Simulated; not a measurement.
Harmonic frequencies (cm⁻¹) at PBE0-D4/def2-TZVP from the program: 46, 95, 149, 153, 250, 423, 443, 572, 685, 703, 761, 795, 1131, 1198, 1424, 2174, 3089, 3157.

Each molecule was computed in one conformer, which needn't be the lowest.

(1) Which molecule is it?
A. `Cl[CH2][GeH]([Cl])[Cl]`
B. `[CH3][Ge]([Cl])([Cl])[Cl]`
C. `O[SiH]1[NH][Al]1[Cl]`
D. `F[SiH]1[SiH2][GeH2]1`

Answers

(1) A.

Wall times of runs on species here: PBE0-D4/def2-TZVP vibrational analysis (4 runs), 1.9 to 2.7 min each. They ran on 2 to 4 threads of various AMD EPYC and Arm Neoverse processors. Shared hosts; development build.
